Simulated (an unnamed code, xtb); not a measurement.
One start, two levels: H8O3Si3 (intended: SMILES O[SiH2]O[Si@H](O)[SiH3]), every atom displaced at random, sigma 0.10 A.

```xyz
14

O      2.1167    -1.0892     0.2357
Si     0.5499    -1.1664     1.3039
O     -0.0251     0.3169     1.3762
Si    -0.8896     0.7077     0.2104
O     -2.3039    -0.4987     0.0053
Si     0.1789     0.8958    -1.8073
H      2.6293    -0.5374     0.6236
H      0.9930    -1.8215     2.5939
H     -0.4214    -1.9947     0.7309
H     -1.5849     2.1232     0.6071
H     -2.5786    -0.2241     0.7455
H      0.6081    -0.2331    -2.2038
H      1.3337     1.9128    -1.5045
H     -0.6060     1.6089    -2.9169
```
Charge 0, spin multiplicity 1.

With GFN2-xTB in xtb 6.7.1 the first stationary point (very flat minimum (lowest mode 2 cm⁻¹; its symmetry is not resolved)) lies 96.8 kcal/mol below the start; the intended bonds are there; point group C1.

Task: What does PBE0/def2-TZVP, restricted (unnamed code) give from the same start?

Result: The same connectivity: the first stationary point (minimum) lies 99.4 kcal/mol below the start; the intended bonds are there; point group C1.
Bonds (Å): O1–Si2 1.641, O1–H7 0.958, Si2–O3 1.632, Si2–H8 1.483, Si2–H9 1.478, O3–Si4 1.639, Si4–O5 1.644, Si4–Si6 2.345, Si4–H10 1.488, O5–H11 0.959, Si6–H12 1.486, Si6–H13 1.491, Si6–H14 1.488; angles (°): Si2–O1–H7 118.4, O1–Si2–O3 112.0, O1–Si2–H8 110.8, O1–Si2–H9 105.4, O3–Si2–H8 106.5, O3–Si2–H9 109.9, H8–Si2–H9 112.3, Si2–O3–Si4 145.9, O3–Si4–O5 111.8, O3–Si4–Si6 111.3, O3–Si4–H10 105.1, O5–Si4–Si6 105.8, O5–Si4–H10 109.8, Si6–Si4–H10 113.2 (the first ones only).  Bonds are judged by distance (1.2 times the sum of covalent radii, 1.32 for bridging hydrogen, 1.5 where pieces are held stiffly; atoms across a flat four-ring of two O, N, S or halogen bridges, and doubly bridged s-block atoms, are not joined).
